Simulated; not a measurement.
`[NH2][Y]([F])[Cl]` + HCl → `[NH2][Y]([Cl])[Cl]` + H–F at 500 K and 1 bar (ligand exchange at a Y–F bond).

Isolated molecules relaxed with PBE0-D4/def2-TZVP; ΔE leaves out vibrations. CCSD(T)/CBS adds triple-zeta CCSD(T) − MP2 to the extrapolated MP2 energy (def2 sets, frozen cores). This one scheme is used for every species. Elements past krypton have def2 core potentials. For Y outer-core shells are correlated without core-valence functions, which leaves a few kJ/mol of doubt a bond. Each species was taken in one conformer, which may not be the lowest.

```
             species  CCSD(T)/CBS energy (Eh)  H − E (kJ/mol)  S (J/(mol·K))
 `[NH2][Y]([F])[Cl]`               -653.94368           110.4          404.6
                 HCl               -460.38127            32.5          201.9
`[NH2][Y]([Cl])[Cl]`              -1013.93151           109.7          412.5
                 H–F               -100.39570            39.4          188.7
```

H − E and S are ideal-gas, rigid-rotor, harmonic terms from PBE0-D4/def2-TZVP, for one conformer and one mirror image of each species. 1 Eh = 2625.50 kJ/mol, R = 8.31446 J/(mol·K).

Problem. By hand: ΔE, ΔH, ΔS and ΔG.

Solution. ΔE = (-1013.93151) + (-100.39570) − (-653.94368) − (-460.38127) = -0.00226 Eh = -5.9 kJ/mol. Δ(H − E) = 109.7 + 39.4 − 110.4 − 32.5 = 6.2, so ΔH = 0.3 kJ/mol. ΔS = 412.5 + 188.7 − 404.6 − 201.9 = -5.3 J/(mol·K). ΔG = 0.3 − 500 × (-5.3)/1000 = 2.9 kJ/mol.

Problem. By hand: the equilibrium constant, and the temperature at which ΔG would vanish if ΔH and ΔS stayed fixed.

Solution. log₁₀ K = −ΔG/(RT ln 10) = -0.3. ΔH and −TΔS have one sign here, so there is no such temperature.

TΔS isn't small against ΔH here. The sign of ΔG lies within the doubt. A doubt of 5 kJ/mol in ΔE shifts log₁₀ K by 0.5 here. Other conformers and mirror images would add mixing entropy, several J/(mol·K) or more a flexible species. Modes under 60 cm⁻¹, often nearly free rotors, make the harmonic entropy too high. These are equilibria of isolated gas molecules and say nothing of rates. Largest T1 diagnostic: 0.013 (customary marks: 0.02 for closed shells, 0.045 for open ones).

ΔS is within the doubt of such terms, so its sign, and with it that verdict, could turn.

Wall-clock times of runs on species here (2 to 6 atoms): PBE0-D4/def2-TZVP relaxation (4 runs), 0.65 to 27 s each; PBE0-D4/def2-TZVP vibrational analysis (4 runs), 1.2 to 70 s each. They ran on 2 to 4 threads (processor not recorded). The program was a development build.
